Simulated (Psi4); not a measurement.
Here is a job for Psi4.
```
memory 2 GB

molecule mol {
-1 2
C    -0.990146    0.717108   -0.179866
C     0.333254    1.144200   -0.138353
C     1.229357   -0.030008    0.099822
C     0.250729   -1.158455    0.185771
C    -1.039772   -0.667558    0.015041
H    -1.850240    1.361268   -0.339157
H     0.697339    2.157593   -0.255533
H     1.859936    0.078021    1.027840
H     1.995329   -0.172127   -0.714799
H     0.541602   -2.187835    0.356133
H    -1.944494   -1.268640    0.031031
}

set {
  basis sto-3g
  reference uhf
  freeze_core true
  mp2_type conv
  scf_type pk
  puream true
  d_convergence 1e-8
}

energy('ccsd(t)')
print_variables()
```

### Question
What is the computed nuclear repulsion energy (Psi4 with CCSD(T)/STO-3G)?

### Answer
156.1853 Eh

### Question
Give the total energy at the level CCSD(T)/STO-3G.

### Answer
-190.5707 Eh

### Question
Predict the coupled-cluster correlation energy (without the perturbative part) from CCSD(T)/STO-3G.

### Answer
-0.3186 Eh

A gas-phase anion may not be bound at this level; its values then depend on the basis.

These values belong to the state on which the SCF converged, which isn't shown to be the lowest.
